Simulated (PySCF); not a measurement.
Gas-phase reaction: Si(OH)₃OCH₃ + 4 CH₂ = (CH₃)₃SiH + 2 H + 2 COOH

Energies from PySCF, thermal terms from the rigid-rotor harmonic-oscillator model, ideal gas at 1 bar. † marks an energy on the PBE0/def2-TZVP geometry and frequencies; other levels use their own. MP2 freezes the core. 6-31G* has spherical d functions here. Open shells (unrestricted): CH₂ (multiplicity 3), H (multiplicity 2), COOH (multiplicity 2); the rest are closed-shell singlets. B3LYP is the form with VWN-RPA correlation. No R ln 2 is added for the mirror-image form of Si(OH)₃OCH₃. Si(OH)₃OCH₃: computed as isolated molecules; such fragments, hydroxides, amides, oligomers or adducts are transient or little studied in the gas. MP2 isn't extrapolated to the basis-set limit; its ΔH°(298 K) is -430.5 kJ in def2-SVP and -349.6 kJ in def2-TZVPP. The harmonic model lacks anharmonicity and excited electronic states, which grow with temperature; levels with a mode under 35 cm⁻¹ are left out. Internal rotation in Si(OH)₃OCH₃, (CH₃)₃SiH, COOH is treated as a harmonic vibration of one conformer, which makes the entropy rough.

| level | ΔE electronic, kJ | ΔH°(298 K), kJ | ΔS°(298 K), J/K | ΔG°(2000 K), kJ |
|---|---|---|---|---|
| B3LYP/6-31G* | -447 | -444 | -94 | -263 |
| HF/6-31G* | -48 | -42 | -96 | 148 |
| MP2/def2-TZVPP† | -352 | -350 | -96 | -166 |
| PBE/def2-SVP | -572 | -569 | -98 | -381 |
| LDA/def2-TZVP† | -578 | -575 | -96 | -391 |
| ωB97X-V/def2-TZVP† | -416 | -413 | -96 | -229 |
ΔH° is lowest at LDA/def2-TZVP† and highest at HF/6-31G*. No reference value is set beside these.
